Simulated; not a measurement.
Results of a calculation; reference values are marked as such.
The nuclear charge of the neptunium ion Np+ is varied continuously with 92 electrons held in [Rn] 5f4 6d1 7s1. Level of theory: Dirac Kohn-Sham, PBE, spin-unpolarised, spherical densities, point nucleus; open shells are shared between the two j in proportion to 2j + 1 (a radial shooting solver on a logarithmic mesh with Libxc functionals). By the Hellmann-Feynman theorem dE/dZ = E(electron-nucleus)/Z, the electronic potential at the nucleus.

Z = 92: E (hartree) -28082.7884; E(electron-nucleus)/Z (hartree) -788.666; HOMO 5f7/2; e(HOMO) (eV) -0.042; <r> HOMO (bohr) 1.831
Z = 92.1: E (hartree) -28161.7321; E(electron-nucleus)/Z (hartree) -790.207; HOMO 5f7/2; e(HOMO) (eV) -0.734; <r> HOMO (bohr) 1.729
Z = 92.2: E (hartree) -28240.8298; E(electron-nucleus)/Z (hartree) -791.747; HOMO 5f7/2; e(HOMO) (eV) -1.532; <r> HOMO (bohr) 1.667
Z = 92.3: E (hartree) -28320.0815; E(electron-nucleus)/Z (hartree) -793.288; HOMO 5f7/2; e(HOMO) (eV) -2.403; <r> HOMO (bohr) 1.620
Z = 92.4: E (hartree) -28399.4873; E(electron-nucleus)/Z (hartree) -794.829; HOMO 5f7/2; e(HOMO) (eV) -3.334; <r> HOMO (bohr) 1.581
Z = 92.5: E (hartree) -28479.0473; E(electron-nucleus)/Z (hartree) -796.371; HOMO 6d5/2; e(HOMO) (eV) -4.058; <r> HOMO (bohr) 3.349
Z = 92.6: E (hartree) -28558.7616; E(electron-nucleus)/Z (hartree) -797.915; HOMO 6d5/2; e(HOMO) (eV) -4.726; <r> HOMO (bohr) 3.262
Z = 92.7: E (hartree) -28638.6303; E(electron-nucleus)/Z (hartree) -799.460; HOMO 6d5/2; e(HOMO) (eV) -5.421; <r> HOMO (bohr) 3.183
Z = 92.8: E (hartree) -28718.6537; E(electron-nucleus)/Z (hartree) -801.007; HOMO 6d5/2; e(HOMO) (eV) -6.141; <r> HOMO (bohr) 3.111
Z = 92.9: E (hartree) -28798.8318; E(electron-nucleus)/Z (hartree) -802.556; HOMO 6d5/2; e(HOMO) (eV) -6.886; <r> HOMO (bohr) 3.045
Z = 93: E (hartree) -28879.1649; E(electron-nucleus)/Z (hartree) -804.106; HOMO 6d5/2; e(HOMO) (eV) -7.653; <r> HOMO (bohr) 2.984
Z = 93.1: E (hartree) -28959.6532; E(electron-nucleus)/Z (hartree) -805.659; HOMO 6d5/2; e(HOMO) (eV) -8.443; <r> HOMO (bohr) 2.928
Z = 93.2: E (hartree) -29040.2968; E(electron-nucleus)/Z (hartree) -807.214; HOMO 6d5/2; e(HOMO) (eV) -9.253; <r> HOMO (bohr) 2.875
Z = 93.3: E (hartree) -29121.0960; E(electron-nucleus)/Z (hartree) -808.771; HOMO 6d5/2; e(HOMO) (eV) -10.083; <r> HOMO (bohr) 2.826
Z = 93.4: E (hartree) -29202.0510; E(electron-nucleus)/Z (hartree) -810.330; HOMO 6d5/2; e(HOMO) (eV) -10.932; <r> HOMO (bohr) 2.780
Z = 93.5: E (hartree) -29283.1620; E(electron-nucleus)/Z (hartree) -811.891; HOMO 6d5/2; e(HOMO) (eV) -11.799; <r> HOMO (bohr) 2.737
Z = 93.6: E (hartree) -29364.4293; E(electron-nucleus)/Z (hartree) -813.455; HOMO 6d5/2; e(HOMO) (eV) -12.685; <r> HOMO (bohr) 2.696
Z = 93.7: E (hartree) -29445.8530; E(electron-nucleus)/Z (hartree) -815.021; HOMO 6d5/2; e(HOMO) (eV) -13.588; <r> HOMO (bohr) 2.658
Z = 93.8: E (hartree) -29527.4335; E(electron-nucleus)/Z (hartree) -816.589; HOMO 6d5/2; e(HOMO) (eV) -14.508; <r> HOMO (bohr) 2.621
Z = 93.9: E (hartree) -29609.1709; E(electron-nucleus)/Z (hartree) -818.160; HOMO 6d5/2; e(HOMO) (eV) -15.444; <r> HOMO (bohr) 2.587
Z = 94: E (hartree) -29691.0655; E(electron-nucleus)/Z (hartree) -819.733; HOMO 6d5/2; e(HOMO) (eV) -16.397; <r> HOMO (bohr) 2.553

The central difference of E at Z = 93 is -804.107 hartree, to compare with the third column; the second derivative is -15.5 hartree.

Timing: 21 timed runs behind this took 0.22 to 0.36 s of wall time each (median 0.23 s), on one thread (processor not recorded).
